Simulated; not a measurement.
The first iterations of a band of ClH + GeH4O2 (9 atoms, charge 0, multiplicity 1).

The calculation used an electronic-structure code, RKS PBE-D4/def2-SVP.

- movable images: 7
- climbing image: yes
- spring: 5.0 eV/Å²
- optimiser: quadratic models (default)
- start path: through a guess of the saddle point
- force threshold: 0.05 eV/Å
- iteration limit: 60
- end points: relaxed

First end point:

```xyz
9
Properties=species:S:1:pos:R:3
Ge 0.023 -0.421 0.127
H 0.271 -0.779 1.607
H 1.242 -0.214 -0.791
O -0.969 1.116 0.258
H -1.188 1.471 -0.626
O -0.961 -1.643 -0.738
H -1.716 -1.937 -0.195
Cl 1.225 2.654 1.616
H 0.118 2.154 1.057
```

Last end point:

```xyz
9
Properties=species:S:1:pos:R:3
Ge 0.298 0.511 -0.673
H -0.860 -0.512 2.994
H 1.143 0.235 -1.933
O -1.051 1.660 -0.913
H -1.770 1.229 -1.416
O -0.290 -1.072 -0.103
H -0.646 -0.998 0.805
Cl 1.491 1.475 0.863
H -0.268 -0.126 2.690
```

| iteration | highest image above the first end (eV) | largest band force component (eV/Å) |
| --- | --- | --- |
| 1 | 2.894 | 10.697 |
| 2 | 2.120 | 2.066 |
| 3 | 1.686 | 1.256 |
| 4 | 1.584 | 0.802 |
| 5 | 1.542 | 6.133 |

Q: Does the band converge within its limit, and where does its top end?

A: The forces met the threshold. It ended after 17 iterations with the highest image 1.522 eV above the first end. A vibrational analysis at the climbing image gives one clearly imaginary mode, 816i cm⁻¹: a first-order saddle point. The orbitals stay closed-shell, which can raise the energy where a bond breaks towards radicals; this wasn't checked here.

The run took 4.5 min on 2 threads of Intel(R) Xeon(R) Platinum 8259CL CPU @ 2.50GHz (Skylake/Cascade Lake), with other jobs on the host, peak memory 0.17 GiB.
